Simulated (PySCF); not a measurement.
Correlation energy of Ac³⁺ (actinium, charge +3)

[Rn], closed-shell 1S. All numbers are calculated (PySCF 2.14, the spin-free X2C one-electron Hamiltonian (Gaussian nucleus), in cc-pVDZ-X2C (9s8p6d4f1g, 100 functions)). Frozen: [Kr] 4d10 4f14; 26 electrons correlated.

MP2 pair energies summed by pair of shells (mhartree):

```csv
pair,energy,share (%)
5d-5d,-118.69,27.7
5d-6p,-116.43,27.2
6p-6p,-100.60,23.5
6s-6p,-27.04,6.3
5d-6s,-23.81,5.6
5p-5d,-17.63,4.1
5p-6p,-5.94,1.4
6s-6s,-4.69,1.1
5p-5p,-4.67,1.1
5p-6s,-3.51,0.8
5s-5d,-2.83,0.7
5s-5p,-1.33,0.3
5s-6p,-0.53,0.1
5s-5s,-0.27,0.1
5s-6s,-0.23,0.1
```

Total MP2 correlation energy: -428.20 mhartree.

Same-spin part -151.38 and opposite-spin part -276.82 mhartree; SCS-MP2 scales them by 1/3 and 6/5 to -382.64 mhartree.

This basis was not built for core-valence correlation, so the inner-shell part is incomplete.
